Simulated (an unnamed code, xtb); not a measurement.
One start, two levels: BH3(SMe2) (intended: bonds 3 B–H, 1 B–S, 6 C–H, 2 C–S), torsions set: B1-S6-C5-H8 = 120 deg, B1-S6-C7-H11 = 180 deg.

```xyz
13

B     -0.0756     1.7374    -0.1144
H      0.8850     2.2437    -0.5908
H     -0.8914     1.3886    -0.9067
H     -0.5108     2.3239     0.8177
C      1.0817    -0.8514    -0.8439
S      0.6216     0.0616     0.6596
C     -0.9244    -0.8206     1.0442
H      2.1451    -1.0724    -0.8219
H      0.8204    -0.2648    -1.7196
H      0.5162    -1.7784    -0.8358
H     -0.6905    -1.7839     1.4872
H     -1.4510    -0.9670     0.1065
H     -1.5261    -0.2166     1.7178
```
Charge 0, spin multiplicity 1.

With GFN2-xTB as run in xtb 6.7.1 the first stationary point (minimum) lies 7.13 kJ/mol below the start; the intended bonds are there; point group Cs.

Q: What does PBE0/def2-TZVP, restricted as run in the unnamed code give from the same start?

A: The same connectivity: the first stationary point (minimum) lies 15.69 kJ/mol below the start; the intended bonds are there; point group Cs.
Bonds (Å): B1–H2 1.210, B1–H3 1.212, B1–H4 1.210, B1–S6 1.926, C5–S6 1.789, C5–H8 1.089, C5–H9 1.090, C5–H10 1.090, S6–C7 1.789, C7–H11 1.090, C7–H12 1.090, C7–H13 1.089; angles (°): H2–B1–H3 115.0, H2–B1–H4 113.5, H2–B1–S6 103.1, H3–B1–H4 115.0, H3–B1–S6 105.3, H4–B1–S6 103.1, S6–C5–H8 106.7, S6–C5–H9 109.4, S6–C5–H10 110.2, H8–C5–H9 109.4, H8–C5–H10 109.7, H9–C5–H10 111.3, B1–S6–C5 103.6, B1–S6–C7 103.6 (the first ones only).  Bonds are judged by distance (1.2 times the sum of covalent radii, 1.32 for bridging hydrogen, 1.5 where pieces are held stiffly; atoms across a flat four-ring of two O, N, S or halogen bridges, and doubly bridged s-block atoms, are not joined).
